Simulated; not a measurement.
The cluster Ge₂C₂⁺. Charge 1, multiplicity 4. Geometry r2SCAN-D4/def2-SVP; atoms count from 1.

| atom | x (Å) | y (Å) | z (Å) |
| --- | --- | --- | --- |
| Ge1 | 1.554 | -0.072 | -1.917 |
| Ge2 | -1.537 | 0.074 | 1.894 |
| C3 | -0.410 | 0.018 | 0.506 |
| C4 | 0.394 | -0.020 | -0.483 |

At PBE0-D4/def2-TZVP a doublet of charge 1 lies 2.49 eV below the quartet, each at its own geometry. The structure comes from a short search, and lower isomers may exist.

Q: Estimate the Mulliken populations from the PBE0/def2-TZVP orbitals of the program.

A: 
```tsv
atom	charge (e)	spin (α − β)
Ge1	0.59	0.52
Ge2	0.51	1.96
C3	-0.05	0.08
C4	-0.04	0.44
```
Mulliken values and Mayer orders depend strongly on the basis.

Q: Where does the spin sit?

A: Summed by element: Ge 2.48, C 0.52, of 3 unpaired in all. Largest on single atoms: Ge2 1.96, Ge1 0.52, C4 0.44.

Q: And the Mayer bond orders between bonded heavy atoms (over 0.3)?

A: Ge1–C4 0.98 (1.85 Å); Ge2–C3 1.29 (1.79 Å); C3–C4 2.86 (1.28 Å). Values over 0.3 also appear between atoms too far apart for a bond (Ge1–Ge2 0.35 at 4.91 Å); they arise where an orbital or an unpaired electron spreads over both atoms.
